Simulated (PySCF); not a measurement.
Isomers of C6H12O2Si, mass 144.061 u with the commonest isotopes. Method: PBE0/pcSseg-1 in PySCF (dipole) on a GFN2-xTB geometry, gas phase. One conformer each, none proved a minimum here; rigid rotors.

Problem. Order these by dipole moment, smallest first.
A. `[CH3:1][C:2](=[O:3])[C@H:4]([CH3:5])[C:6](=[O:7])[CH2:8][SiH3:9]` with C1–C2–C4–C5 34°, C2–C4–C6–O7 93°, C4–C6–C8–Si9 -88°
B. `[CH3:1][CH2:2][C@H:3]([O:4][CH3:5])[SiH2:6][CH:7]=[C:8]=[O:9]` with C1–C2–C3–O4 60°, C2–C3–O4–C5 80°, C2–C3–Si6–C7 -162°, C3–Si6–C7–C8 -7°
C. `[CH3:1][C:2](=[O:3])[C@@H:4]1[CH2:5][C@H:6]1[O:7][CH2:8][SiH3:9]` with C1–C2–C4–C5 -153°, C5–C6–O7–C8 160°, C6–O7–C8–Si9 -177°

Solution. B (1.28 D), A (1.47 D), C (2.50 D).

Problem. Order these by rotational constant C, largest first.
A. `[CH3:1][C:2](=[O:3])[C@@H:4]1[CH2:5][C@H:6]1[O:7][CH2:8][SiH3:9]` with C1–C2–C4–C5 -153°, C5–C6–O7–C8 160°, C6–O7–C8–Si9 -177°
B. `[CH3:1][CH2:2][C@H:3]([O:4][CH3:5])[SiH2:6][CH:7]=[C:8]=[O:9]` with C1–C2–C3–O4 60°, C2–C3–O4–C5 80°, C2–C3–Si6–C7 -162°, C3–Si6–C7–C8 -7°
C. `[CH3:1][C:2](=[O:3])[C@H:4]([CH3:5])[C:6](=[O:7])[CH2:8][SiH3:9]` with C1–C2–C4–C5 34°, C2–C4–C6–O7 93°, C4–C6–C8–Si9 -88°

Solution. C (752.2 MHz), B (716.4 MHz), A (525.9 MHz).

Problem. Order these by rotational constant B, smallest first.
A. `[CH3:1][CH2:2][C@H:3]([O:4][CH3:5])[SiH2:6][CH:7]=[C:8]=[O:9]` with C1–C2–C3–O4 60°, C2–C3–O4–C5 80°, C2–C3–Si6–C7 -162°, C3–Si6–C7–C8 -7°
B. `[CH3:1][C:2](=[O:3])[C@@H:4]1[CH2:5][C@H:6]1[O:7][CH2:8][SiH3:9]` with C1–C2–C4–C5 -153°, C5–C6–O7–C8 160°, C6–O7–C8–Si9 -177°
C. `[CH3:1][C:2](=[O:3])[C@H:4]([CH3:5])[C:6](=[O:7])[CH2:8][SiH3:9]` with C1–C2–C4–C5 34°, C2–C4–C6–O7 93°, C4–C6–C8–Si9 -88°

Solution. B (572.6 MHz), C (831.0 MHz), A (966.6 MHz).

```json
{"SMILES": "CC[C@H](OC)[SiH2]C=C=O", "point group": "C1", "Ia (u·Å²)": "260.71", "Ib (u·Å²)": "522.84", "Ic (u·Å²)": "705.42", "κ": "-0.59", "μa (D)": "1.04", "μb (D)": "0.37", "μc (D)": "0.66"}
{"SMILES": "CC(=O)[C@H](C)C(=O)C[SiH3]", "point group": "C1", "Ia (u·Å²)": "231.07", "Ib (u·Å²)": "608.13", "Ic (u·Å²)": "671.89", "κ": "-0.89", "μa (D)": "0.31", "μb (D)": "0.64", "μc (D)": "1.29"}
{"SMILES": "CC(=O)[C@@H]1C[C@H]1OC[SiH3]", "point group": "C1", "Ia (u·Å²)": "173.08", "Ib (u·Å²)": "882.68", "Ic (u·Å²)": "961.05", "κ": "-0.96", "μa (D)": "1.22", "μb (D)": "1.68", "μc (D)": "1.39"}
```

Time and hardware: 3 timed runs behind this (PBE0/pcSseg-1 NMR shielding; inputs of 21 atoms) took 67 s to 2.2 min of wall time each, on one thread of various Arm Neoverse and Intel Xeon processors. The hosts were shared with other jobs, which can slow a run.
